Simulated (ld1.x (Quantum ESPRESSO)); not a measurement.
## Pu: variants of one TM potential

Base potential:

ld1.x (Quantum ESPRESSO) 7.5 input, shortened:

```
&input
   title='Pu', zed=94., rel=1, dft='PZ', iswitch=3,
   config='[Rn] 5f6 6d0 7s1.5 7p0.5'
 /
 &inputp
   pseudotype=2, tm=.true., lloc=-1, rcloc=1.90,
   nlcc=.true.
 /
4
6S  1  0   2.00   0.00  1.75  1.75  0.0
6P  2  1   6.00   0.00  2.00  2.00  0.0
6D  3  2   0.00   0.00  3.60  3.60  0.0
5F  4  3   6.00   0.00  1.25  1.25  0.0
 &test
   configts(1)='5f6 6s2 6p6 6d0 7s1.5 7p0.5'
 /
```

Occupied shells without a wave of their own: 7p, 7s. They enter only through the test configuration that unscreens the potential, and ld1.x also counts them in the model core charge.

All-electron outer shells of the reference configuration (LDA (PZ), scalar-relativistic, ld1.x):

| shell | level (eV) | outermost node (bohr) | outermost maximum (bohr) |
| --- | --- | --- | --- |
| 5p | -223.75 | 0.39 | 0.67 |
| 5d | -106.78 | 0.41 | 0.76 |
| 6s | -50.06 | 0.75 | 1.29 |
| 6p | -23.34 | 0.85 | 1.56 |
| 7s | -4.56 | 1.69 | 3.38 |
| 5f | -2.91 | 0.42 | 0.99 |
| 6d | -2.09 | 1.03 | 2.45 |
| 7p | -1.43 | 2.18 | 5.05 |

Cutoffs, loose and tight: the cutoffs (Ry, on a coarse ladder) from which the occupation-weighted sum of valence levels, in a spherical-Bessel basis at the reference potential, stays within 10 and 1 mRy of its value at 400 Ry. They do not see the model core or the augmentation charge, which bear on the density cutoff. Test errors are all-electron minus pseudo excitation energies from the reference, over the configurations 5f6 6s2 6p6 6d0 7s2 7p0; 5f6 6s2 6p6 6d0 7s1 7p0; 5f6 6s2 6p6 6d0 7s0 7p0; 5f6 6s2 6p6 6d1 7s1 7p0; 5f5 6s2 6p6 6d0 7s2 7p0; 5f6 6s2 6p6 6d0 7s1.5 7p0; 5f6 6s2 6p6 6d0 7s1 7p1 (two spin-polarised tests are not counted in the largest error). A dash means not determined; rows that change the core or the reference have their own tests.

With those shells counted twice in exchange and correlation these files are broken, and their errors move erratically; no question is asked of them.

| change | outcome | cutoff, loose | cutoff, tight | bound ghosts | largest test error (meV) |
| --- | --- | --- | --- | --- | --- |
| base | generated, misses its reference levels by 0.24 eV | 140 Ry | 160 Ry | none | -1185 |
| core [Rn], valence charge 8; reference 5f6 6d0 7s1.5 7p0; waves now 7p (bound): rc 3.65 bohr; 6d (bound): rc 2.90 bohr; 5f (bound): rc 1.15 bohr; 7s (bound): rc 2.45 bohr; local potential the s channel; core correction none | generated | 160 Ry | 180 Ry | none | -3914 |
| wave 5f (bound): rc 1.25 bohr becomes 5f (bound): rc 0.80 bohr | failed: run_pseudo: Errors in PS-KS equation | – | – | – | – |
| all radii but the core radius scaled by about 1.08 (s 1.90, p 2.16, d 3.90, f 1.36 bohr); local potential all-electron potential smoothed inside 2.06 bohr (lloc = -1) | failed: run_pseudo: Errors in PS-KS equation | – | – | – | – |
| local potential the p channel | failed: run_pseudo: Errors in PS-KS equation | – | – | – | – |
| wave 6d (bound): rc 3.60 bohr becomes 6d (bound): rc 3.98 bohr | generated, misses its reference levels by 0.24 eV | 140 Ry | 160 Ry | none | -1185 |
| wave 6p (bound): rc 2.00 bohr becomes 6p (bound): rc 2.64 bohr | generated, misses its reference levels by 0.24 eV | 140 Ry | 160 Ry | none | -1244 |
| type PAW; waves now 6s (bound): rc 1.75 bohr; 7s (bound): rc 1.75 bohr; 6p (bound): rc 2.00 bohr; 7p (bound): rc 2.00 bohr; 6d (bound): rcut 3.15, rcutus 3.60 bohr; 6d channel at 3.05 Ry: rcut 3.15, rcutus 3.60 bohr; 5f (bound): rcut 1.10, rcutus 1.25 bohr; 5f channel at 0.45 Ry: rcut 1.10, rcutus 1.25 bohr; local potential all-electron potential smoothed inside 2.40 bohr (lloc = -1); augmentation GAUSS, radius 1.25 bohr | failed: invmat: error in DGETRF | – | – | – | – |
| local potential all-electron potential smoothed inside 2.24 bohr (lloc = -1) | generated, misses its reference levels by 0.18 eV | 140 Ry | 160 Ry | none | -236 |
| functional PBE | generated, misses its reference levels by 0.25 eV | 140 Ry | 160 Ry | none | -1114 |
| wave 6s (bound): rc 1.75 bohr becomes 6s (bound): rc 2.20 bohr | failed: run_pseudo: Errors in PS-KS equation | – | – | – | – |

Run times: 11 timed runs behind this (5 unconverged or failed) lasted 0.27 to 6 s of wall time each (median 3.2 s), on one thread (processor not recorded).
